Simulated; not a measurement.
All-electron atom: Md3+ in [Hg] 5f14 6p4 (not the ground configuration). All-electron calculation, Dirac Kohn-Sham, PBE, spin-unpolarised, spherical densities, finite nucleus; open shells are shared between the two j in proportion to 2j + 1; Fermi nuclear charge, rms radius 5.89 fm (estimated from 0.836 A^(1/3) + 0.57 fm). Program: a radial shooting solver on a logarithmic mesh with Libxc functionals.

Unscreened Slater integrals over Kohn-Sham orbitals (cm^-1). Large and small components are both included.

F0(5f7/2,5f7/2): 183860
F2(5f7/2,5f7/2): 90117
F4(5f7/2,5f7/2): 58515
F6(5f7/2,5f7/2): 42857
F0(5f7/2,5f5/2): 186870
F2(5f7/2,5f5/2): 91701
F4(5f7/2,5f5/2): 59597
G2(5f7/2,5f5/2): 91538
G4(5f7/2,5f5/2): 59512
G6(5f7/2,5f5/2): 43614
F0(5f7/2,6p3/2): 139530
F2(5f7/2,6p3/2): 59022
G2(5f7/2,6p3/2): 36961
G4(5f7/2,6p3/2): 27373
F0(5f7/2,6p1/2): 158050
G4(5f7/2,6p1/2): 39053
F0(5f5/2,5f5/2): 190030
F2(5f5/2,5f5/2): 93455
F4(5f5/2,5f5/2): 60817
F0(5f5/2,6p3/2): 140700
F2(5f5/2,6p3/2): 58306
G2(5f5/2,6p3/2): 35044
G4(5f5/2,6p3/2): 26175
F0(5f5/2,6p1/2): 159780
G2(5f5/2,6p1/2): 52513
F0(6p3/2,6p3/2): 121810
F2(6p3/2,6p3/2): 66744
F0(6p3/2,6p1/2): 131360
G2(6p3/2,6p1/2): 65376
F0(6p1/2,6p1/2): 144840

Cost: the calculation behind this took 0.26 s on one thread (processor not recorded).
